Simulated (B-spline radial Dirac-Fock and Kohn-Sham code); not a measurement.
**Ionisation of each subshell: Cm³⁰⁺**

System: curium as Cm³⁰⁺, configuration [Kr] 4d10 4f14 5s2 5p4; nuclear rms radius 5.8153 fm (A = 247).

Level of theory: multi-electron Dirac-Fock with separately optimised hole states, Breit and Lamb-shift corrections added in first order; an atomic code on a B-spline grid. No correlation. Energies are counted from the vacuum level. Subshells whose hole state is unreliable or did not converge are left out.

All terms are in eV, carry their sign (relaxation lowers the binding energy) and add up to the binding energy; ⟨r⟩ is the mean radius of the orbital in the initial state.

```
subshell  −ε (Koopmans)  relaxation    Gaunt  retardation  self-energy  vacuum polarisation  binding energy  ⟨r⟩ (bohr)
      1s       130076.5      -92.70  -617.83        60.08      -406.79               108.31        129127.5       0.013
      2s        25593.8      -49.67   -77.18         6.13       -68.55                17.72         25422.3       0.053
   2p1/2        24722.5      -55.68  -129.22        11.86        -7.50                 2.43         24544.4       0.043
   2p3/2        19976.1      -48.90   -80.10        19.51        -6.38                -0.51         19859.7       0.053
      3s         7265.6      -22.99   -16.00         1.34       -16.16                 4.19          7215.9       0.138
   3p1/2         6869.3      -24.59   -26.42         2.00        -2.20                 0.64          6818.7       0.129
   3p3/2         5749.9      -21.10   -16.00         4.09        -1.73                -0.16          5715.0       0.148
   3d3/2         5133.9      -24.67   -12.07         1.25         0.98                -0.18          5099.2       0.128
   3d5/2         4913.7      -23.51    -8.64         1.36         0.43                -0.17          4883.2       0.133
      4s         2544.1       -5.96    -4.19         0.39        -4.43                 1.15          2531.1       0.297
   4p1/2         2361.0       -6.14    -6.78         0.53        -0.53                 0.17          2348.2       0.294
   4d3/2         1764.8       -5.15    -2.48         0.25         0.30                -0.06               ?       0.323
   4d5/2         1708.4       -4.73    -1.63         0.29         0.16                -0.06          1702.4       0.334
   4f5/2         1329.9       -5.63    -0.50        -0.01         0.27                -0.05          1324.0       0.315
   4f7/2         1314.6       -5.39    -0.10         0.00         0.21                -0.04          1309.3       0.320
      5s         1148.5       -0.68    -1.34         0.13        -1.36                 0.36          1145.6       0.578
      5p         1006.8       -0.56    -1.49         0.29        -0.13                 0.00          1005.0       0.643
```

Problem. Which binding energy belongs in the row of 4d3/2?

Solution. 1757.7 eV, the sum of the terms in that row (to rounding).

For the deepest level, K (1s), the Breit terms make up -0.432 % of the binding energy, QED -0.231 % and orbital relaxation -0.072 %.

Going to the tabulated ground configuration of the next ion removes an electron from O2,3 (5p), computed at 1005.0 eV. NIST lists 990 ± 50 eV as the ionisation energy of this species (theoretical), -14.96 eV from the computed value, within the stated uncertainty.
